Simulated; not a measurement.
Born–Oppenheimer molecular dynamics of CH4BFSi (8 atoms, charge 0, multiplicity 1). It goes on from the last frame of an earlier run, with new velocities.

These are results of RKS revPBE-D4/cc-pVDZ, not measurements.

| Quantity | Value |
| --- | --- |
| ensemble | NVT, Nosé–Hoover chain |
| time step | 0.5 fs |
| steps asked | 150 |
| set temperature | 1000 K |
| thermostat | time constant 100 fs, chain length 3 (defaults) |
| temperature schedule | 37 steps to 1000 K, then 113 steps to 10 K |
| seed | 257164 |

Frames 0.5 fs apart, positions in Å, forces in eV/Å.

Velocities at 30 fs (Å/ps):

```
C 9.32 -1.38 -6.30
Si -3.26 -3.44 3.41
B -6.74 7.53 5.97
F 2.15 5.83 -3.10
H -15.02 -29.67 -11.47
H 38.97 -9.69 -4.87
H -17.07 5.15 -8.52
H 4.58 -44.14 -0.75
```

```xyz
8
Properties=species:S:1:pos:R:3:forces:R:3 time_fs=30 energy_less_start_eV=0.259 T=680
C 0.331 0.961 -0.578 0.95 -1.93 1.75
Si -1.008 -0.189 0.524 0.69 0.06 -0.34
B -0.122 -1.808 0.111 0.35 -1.55 0.29
F 0.318 -3.077 0.017 -0.21 1.33 0.09
H -0.357 1.723 -0.812 -0.60 1.75 -0.78
H 1.119 0.687 -1.307 -0.74 -0.34 -0.41
H 0.920 1.156 0.335 0.04 0.91 0.08
H 0.305 -0.821 1.523 -0.47 -0.23 -0.67
8
Properties=species:S:1:pos:R:3:forces:R:3 time_fs=30.5 energy_less_start_eV=0.280 T=653
C 0.336 0.960 -0.581 1.02 -2.07 1.40
Si -1.010 -0.191 0.526 0.63 0.14 -0.34
B -0.126 -1.804 0.114 0.43 -1.67 0.29
F 0.319 -3.074 0.015 -0.23 1.38 0.09
H -0.365 1.710 -0.819 -0.57 1.72 -0.81
H 1.138 0.682 -1.310 -0.99 -0.24 -0.20
H 0.911 1.160 0.331 0.16 0.97 0.26
H 0.306 -0.844 1.522 -0.45 -0.22 -0.69
8
Properties=species:S:1:pos:R:3:forces:R:3 time_fs=31 energy_less_start_eV=0.289 T=642
C 0.341 0.959 -0.583 0.93 -2.03 1.06
Si -1.011 -0.193 0.528 0.57 0.23 -0.34
B -0.129 -1.801 0.117 0.50 -1.77 0.29
F 0.320 -3.070 0.014 -0.25 1.40 0.08
H -0.375 1.702 -0.828 -0.41 1.53 -0.79
H 1.154 0.676 -1.313 -1.18 -0.15 -0.01
H 0.903 1.166 0.327 0.28 1.01 0.42
H 0.307 -0.867 1.519 -0.43 -0.21 -0.71
8
Properties=species:S:1:pos:R:3:forces:R:3 time_fs=31.5 energy_less_start_eV=0.286 T=646
C 0.346 0.957 -0.586 0.69 -1.86 0.76
Si -1.013 -0.194 0.529 0.52 0.31 -0.35
B -0.132 -1.798 0.120 0.56 -1.85 0.28
F 0.321 -3.067 0.012 -0.26 1.41 0.08
H -0.385 1.697 -0.838 -0.13 1.23 -0.72
H 1.168 0.670 -1.317 -1.33 -0.09 0.13
H 0.896 1.174 0.325 0.37 1.04 0.54
H 0.307 -0.890 1.514 -0.41 -0.19 -0.72
8
Properties=species:S:1:pos:R:3:forces:R:3 time_fs=32 energy_less_start_eV=0.275 T=660
C 0.351 0.955 -0.588 0.36 -1.59 0.53
Si -1.014 -0.196 0.531 0.47 0.39 -0.35
B -0.135 -1.796 0.123 0.61 -1.91 0.27
F 0.322 -3.063 0.011 -0.27 1.40 0.08
H -0.396 1.695 -0.851 0.20 0.86 -0.62
H 1.178 0.663 -1.320 -1.42 -0.04 0.24
H 0.889 1.185 0.324 0.42 1.05 0.59
H 0.305 -0.914 1.508 -0.39 -0.18 -0.72
8
Properties=species:S:1:pos:R:3:forces:R:3 time_fs=32.5 energy_less_start_eV=0.258 T=683
C 0.357 0.952 -0.590 0.00 -1.26 0.39
Si -1.016 -0.198 0.532 0.43 0.48 -0.36
B -0.138 -1.794 0.127 0.65 -1.94 0.26
F 0.323 -3.060 0.009 -0.27 1.37 0.07
H -0.407 1.695 -0.864 0.55 0.49 -0.50
H 1.185 0.657 -1.323 -1.44 -0.01 0.30
H 0.884 1.199 0.324 0.44 1.04 0.56
H 0.303 -0.938 1.500 -0.36 -0.15 -0.72
8
Properties=species:S:1:pos:R:3:forces:R:3 time_fs=33 energy_less_start_eV=0.236 T=710
C 0.362 0.950 -0.592 -0.35 -0.92 0.38
Si -1.017 -0.199 0.534 0.40 0.56 -0.37
B -0.141 -1.792 0.130 0.68 -1.95 0.24
F 0.324 -3.056 0.008 -0.27 1.32 0.06
H -0.416 1.696 -0.879 0.88 0.13 -0.37
H 1.188 0.650 -1.324 -1.41 0.00 0.33
H 0.879 1.214 0.325 0.41 0.99 0.45
H 0.300 -0.963 1.490 -0.34 -0.12 -0.72
8
Properties=species:S:1:pos:R:3:forces:R:3 time_fs=33.5 energy_less_start_eV=0.211 T=743
C 0.367 0.947 -0.594 -0.68 -0.57 0.47
Si -1.018 -0.201 0.535 0.38 0.63 -0.38
B -0.143 -1.791 0.133 0.70 -1.93 0.23
F 0.325 -3.052 0.006 -0.25 1.24 0.05
H -0.423 1.698 -0.895 1.15 -0.18 -0.25
H 1.188 0.644 -1.325 -1.31 -0.01 0.31
H 0.876 1.233 0.328 0.35 0.91 0.27
H 0.296 -0.988 1.479 -0.33 -0.09 -0.71
8
Properties=species:S:1:pos:R:3:forces:R:3 time_fs=34 energy_less_start_eV=0.183 T=779
C 0.373 0.944 -0.596 -0.98 -0.23 0.68
Si -1.020 -0.202 0.537 0.37 0.70 -0.40
B -0.145 -1.791 0.137 0.70 -1.88 0.23
F 0.326 -3.048 0.005 -0.23 1.14 0.04
H -0.427 1.699 -0.911 1.35 -0.42 -0.13
H 1.185 0.637 -1.326 -1.17 -0.04 0.26
H 0.873 1.253 0.331 0.27 0.81 0.04
H 0.291 -1.013 1.466 -0.31 -0.06 -0.71
8
Properties=species:S:1:pos:R:3:forces:R:3 time_fs=34.5 energy_less_start_eV=0.153 T=818
C 0.378 0.941 -0.598 -1.24 0.09 0.96
Si -1.021 -0.204 0.538 0.36 0.76 -0.41
B -0.148 -1.790 0.140 0.69 -1.80 0.23
F 0.327 -3.043 0.003 -0.21 1.03 0.03
H -0.428 1.699 -0.928 1.48 -0.61 -0.04
H 1.179 0.631 -1.325 -0.97 -0.10 0.16
H 0.871 1.276 0.335 0.18 0.67 -0.22
H 0.285 -1.038 1.451 -0.29 -0.03 -0.70
8
Properties=species:S:1:pos:R:3:forces:R:3 time_fs=35 energy_less_start_eV=0.122 T=859
C 0.382 0.938 -0.600 -1.48 0.39 1.29
Si -1.022 -0.205 0.540 0.34 0.82 -0.44
B -0.150 -1.791 0.144 0.67 -1.70 0.22
F 0.327 -3.039 0.002 -0.17 0.89 0.01
H -0.425 1.697 -0.945 1.54 -0.74 0.04
H 1.171 0.624 -1.325 -0.72 -0.17 0.04
H 0.870 1.300 0.337 0.09 0.51 -0.49
H 0.279 -1.064 1.435 -0.26 0.01 -0.67
8
Properties=species:S:1:pos:R:3:forces:R:3 time_fs=35.5 energy_less_start_eV=0.090 T=899
C 0.387 0.935 -0.601 -1.70 0.65 1.65
Si -1.023 -0.206 0.541 0.32 0.89 -0.48
B -0.152 -1.791 0.147 0.62 -1.59 0.18
F 0.328 -3.034 0.000 -0.13 0.72 -0.02
H -0.419 1.694 -0.962 1.53 -0.81 0.10
H 1.161 0.617 -1.324 -0.45 -0.25 -0.11
H 0.868 1.325 0.339 0.01 0.34 -0.74
H 0.273 -1.089 1.416 -0.20 0.05 -0.59
```

Of the whole run (75 fs, mean temperature of the second half 844 K): The conserved energy stayed within 0.14 meV per atom of its start (net change 0.065 meV per atom), so the integration is sound. The schedule's set-point averaged 339 K over the second half and the system 844 K, so it lags behind the ramp. A run of 0.075 ps of so small a system gives no equilibrium averages. The orbitals stay closed-shell, which can raise the energy where a bond breaks towards radicals; this wasn't checked here.

The run took 5.2 min on 1 thread of Arm Neoverse V1, on a shared host, peak memory 0.11 GiB.
